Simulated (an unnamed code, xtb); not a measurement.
C5H7NSi: 5 structures ranked

5 gas-phase structures of C5H7NSi, from a drawn sample of its isomers (lower ones may exist). Each was relaxed with GFN2-xTB; where two conformers were screened, the lower at r2SCAN-D4/def2-SVP is listed:

A. `C#C[C@@H](C#N)[SiH2]C`, a singlet
B. `C#CC[SiH2]CC#N`, a singlet
C. `C#C[Si](C)(C)C#N`, a singlet
D. `C#CC[Si@@H](C)C#N`, a singlet
E. `C#C[Si@@H](C)CC#N`, a singlet

Problem. Estimate their order in r2SCAN-D4/def2-SVP energy at these geometries, lowest first.

Solution. Calculated order at r2SCAN-D4/def2-SVP: C (0.0), E (10.8), D (12.7), B (23.7), A (27.9) kcal/mol.

Energies above the lowest of each column, in kcal/mol; the last columns are at B3LYP/def2-SVP geometries and were run for some of them only (a dash: not run or not comparable):

| structure | GFN2-xTB | HF/STO-3G | r2SCAN-D4/def2-SVP | B3LYP/def2-SVP | CCSD(T)/def2-SVP + ΔMP2/def2-TZVPP |
| --- | --- | --- | --- | --- | --- |
| C | 16.1 | 0.0 | 0.0 | 0.0 | 0.0 |
| E | 4.2 | 18.2 | 10.8 | 10.5 | 13.5 |
| D | 11.0 | 15.4 | 12.7 | 12.0 | 15.5 |
| B | 0.0 | 33.7 | 23.7 | 23.0 | 29.0 |
| A | 0.7 | 36.6 | 27.9 | – | – |

CCSD(T)/def2-SVP + ΔMP2/def2-TZVPP puts C lowest of those it was run on; GFN2-xTB picks B. Flexible structures stand in one conformer each, not always the lowest. Frequencies (GFN2-xTB) were run for B, C, D, E alone. The ΔMP2 step shifts differences by up to 4.6 kcal/mol, which makes them less sure. ΔMP2 is the change of the MP2 energy from the smaller to the larger basis.

Over these structures GFN2-xTB departs from r2SCAN-D4/def2-SVP by 13.5 kcal/mol on average once a common shift is removed. The r2SCAN-D4/def2-SVP energy: about 2.6 s on a shared host (unnamed code).

Hardware for the timed runs behind this: 2 threads of Arm Neoverse V2. The machines were shared, and the unnamed code was a development build.
